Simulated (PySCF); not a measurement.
**A survey of 17O NMR shifts**

[PySCF 2.14.0 with density-fitted response routines: NMR shieldings at PBE0/pcSseg-1/GIAO; structure optimised with GFN2-xTB; one conformer; no solvent model; non-relativistic Hamiltonian; rapidly exchanging positions averaged]

Shieldings were converted by a linear fit to measured shifts: 17O: δ = 266.70 − 0.911σ (rms 10.7 ppm, 155 shifts, 12.2 ppm with the 3 outliers that the fit left out vs liquid water, solution or neat liquid). A few per cent of atoms miss by over 2 rms, more outside the fitted compound classes.

Give the 17O shifts of `FC1(F)OCCCO1`, `CO[Si@H](P)OC(C)C`, `O=C(O)CCC(F)F`, `C[SiH2]O[SiH](C)C`, `C[C@@]1(OC(F)F)CO1`, `FC1(F)COCOC1`.

Results:


```csv
compound,environment,δ (ppm)
FC1(F)OCCCO1,ether oxygen (×2),56.5
[CH3:1][O:2][Si@H:3]([PH2:4])[O:5][CH:6]([CH3:7])[CH3:8],"O5: oxygen bonded to C, Si",48.0
[CH3:1][O:2][Si@H:3]([PH2:4])[O:5][CH:6]([CH3:7])[CH3:8],"O2: oxygen bonded to C, Si",-12.0
[O:1]=[C:2]([OH:3])[CH2:4][CH2:5][CH:6]([F:7])[F:8],O1: carbonyl oxygen,357.4
[O:1]=[C:2]([OH:3])[CH2:4][CH2:5][CH:6]([F:7])[F:8],O3: acid hydroxyl oxygen,151.7
C[SiH2]O[SiH](C)C,oxygen bonded to 2 Si,-1.8
[CH3:1][C@@:2]1([O:3][CH:4]([F:5])[F:6])[CH2:7][O:8]1,O3: ether oxygen,101.1
[CH3:1][C@@:2]1([O:3][CH:4]([F:5])[F:6])[CH2:7][O:8]1,O8: ether oxygen,16.5
FC1(F)COCOC1,ether oxygen (×2),21.7
```

In solution the two oxygens of a carboxylic acid give one averaged line by proton exchange, and hydrogen bonding shields acid and N–H amide carbonyl oxygens by tens of ppm; neither is in these numbers.

Run times: 6 timed runs behind this (PBE0/pcSseg-1 NMR shielding; inputs of 14 to 21 atoms) needed 18 s to 2.3 min of wall time each (median 29 s), on one thread of Arm Neoverse V2 or Intel Xeon at 2.5 GHz (where recorded). Some hosts were shared with other jobs, which can slow a run.
